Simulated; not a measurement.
All-electron atom: Ru+ in [Ar] 3d10 4p6 4d7 4f2 (not the ground configuration).

All-electron calculation, Dirac Kohn-Sham, LDA (Slater exchange, Perdew-Wang correlation), spin-unpolarised, spherical densities, finite nucleus; open shells fill j = l - 1/2 first; Fermi nuclear charge, rms radius 4.4809 fm. Program: a radial shooting solver on a logarithmic mesh with Libxc functionals.

Energy parts (eV):
part                       energy
total                 -122993.674
kinetic                127935.871
electron-nucleus      -296436.047
Hartree                 48985.175
exchange-correlation    -3478.674

Orbitals (lengths in bohr, moments of r in powers of bohr; r(max) is where P^2 peaks):
orbital  occ.  eigenvalue (eV)   r(max)  small-component weight
1s1/2       2        -21931.42  0.02174                2.58e-02
2s1/2       2        -3181.482   0.1232                5.33e-03
2p1/2       2        -2944.432  0.09547                5.35e-03
2p3/2       4        -2813.672  0.09947                5.16e-03
3s1/2       2        -586.6628   0.3622                1.46e-03
3p1/2       2        -494.5393   0.3486                1.40e-03
3p3/2       4        -472.3144   0.3583                1.35e-03
3d3/2       4        -308.4983   0.2989                1.24e-03
3d5/2       6        -304.1613   0.3017                1.22e-03
4s1/2       0        -104.9762   0.9051                3.67e-04
4p1/2       2         -76.7635   0.9511                3.19e-04
4p3/2       4         -73.0762   0.9750                3.06e-04
4d3/2       4         -30.1754    1.136                1.96e-04
4d5/2       3         -29.7194    1.145                1.93e-04
5p1/2       0         -13.9644    2.624                5.11e-05
5p3/2       0         -13.5061    2.692                4.90e-05
5d3/2       0          -6.1847    4.161                2.24e-05
5d5/2       0          -6.1464    4.190                2.22e-05
4f5/2       2          -3.1498    5.432                9.05e-06
4f7/2       0          -3.1493    5.434                9.04e-06
5f5/2       0          -1.3432    12.37                5.28e-06
5f7/2       0          -1.3429    12.37                5.27e-06

The highest occupied level is 4f5/2 at -3.150 eV. The configuration is held as typed, so some empty levels lie below it. Summed over all electrons, <r^2> = 115.9 bohr^2, which gives a Langevin (diamagnetic) susceptibility term of -91.8 x 10^-6 cm^3/mol.

Timing: the calculation behind this took 0.14 s of wall time on one thread (processor not recorded).
